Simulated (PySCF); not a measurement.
Cards and structures have been mixed up. Pair them.

Structures:
1. `C#CC1(C(N)=O)CC1`
2. `C=C=C=CC=O`
3. `CSC1=CSC=C1`

Card P (geometry PBE0-D3(BJ)/def2-SVP):
* Rotational constants A, B, C: 2.859, 2.106, 1.338 GHz
* Static isotropic polarisability (wB97X-D/def2-SVPD): 78.8 au
* HOMO energy (wB97X-D/def2-SVPD): -9.36 eV
* Dipole moment (wB97X-D/def2-SVPD): 3.05 D
* Strongest line among the 6 lowest singlet transitions (TDDFT wB97X-D/def2-SVPD): S6 at 7.44 eV (167 nm, f = 0.050)
* Lowest singlet excitation (TDDFT wB97X-D/def2-SVPD): 5.92 eV (209 nm, f = 0.000)
* Point group: Cs

Card Q (geometry PBE0-D3(BJ)/def2-SVP):
* Rotational constants A, B, C: 29.708, 1.377, 1.316 GHz
* Static isotropic polarisability (wB97X-D/def2-SVPD): 79.4 au
* Vertical ionisation energy (ΔSCF wB97X-D/def2-SVPD): 9.65 eV
* HOMO energy (wB97X-D/def2-SVPD): -9.42 eV
* Point group: Cs
* Lowest singlet excitation (TDDFT wB97X-D/def2-SVPD): 3.34 eV (371 nm, f = 0.000)

Card R (geometry PBE0-D3(BJ)/def2-SVP):
* Rotational constants A, B, C: 4.656, 1.150, 0.928 GHz
* Static isotropic polarisability (wB97X-D/def2-SVPD): 96.9 au
* Strongest line among the 10 lowest singlet transitions (TDDFT wB97X-D/def2-SVPD): S7 at 6.43 eV (193 nm, f = 0.318)
* Lowest triplet excitation (Tamm–Dancoff) (TDA wB97X-D/def2-SVPD): 3.69 eV
* HOMO energy (wB97X-D/def2-SVPD): -7.79 eV
* Vertical ionisation energy (ΔSCF wB97X-D/def2-SVPD): 7.96 eV

All species are isolated and taken at one optimised geometry, non-relativistic unless stated; the electronic structure was computed with PySCF and density fitting.

Question: Which card belongs to which structure?

Answer: P = 1, Q = 2, R = 3. What ties each card to its structure:
- 1 (card P), C6H7NO, monoisotopic mass 109.1 u, 8 heavy atoms: an asymmetric top with C = 1.338 GHz, the highest such constant on the cards; polarisability 78.8 au for 58 electrons, the smallest shown; dipole 3.05 D.
- 2 (card Q), C5H4O, monoisotopic mass 80.0 u, 6 heavy atoms: an asymmetric top with C = 1.316 GHz; polarisability 79.4 au for 42 electrons.
- 3 (card R), C5H6S2, monoisotopic mass 130.0 u, 7 heavy atoms: an asymmetric top with C = 0.928 GHz, the lowest such constant on the cards; polarisability 96.9 au for 68 electrons, the largest shown.

Wall time of the runs with 10 to 15 atoms in the input: PBE0-D3(BJ)/def2-SVP geometry optimisation (3 runs), 18 to 57 s each; TDDFT wB97X-D/def2-SVPD (3 runs), 31 s to 1.9 min each. They ran on one thread of Intel Xeon 6975P-C (where recorded). Each time covers all that its run computed. Some hosts were shared with other jobs, which can slow a run.
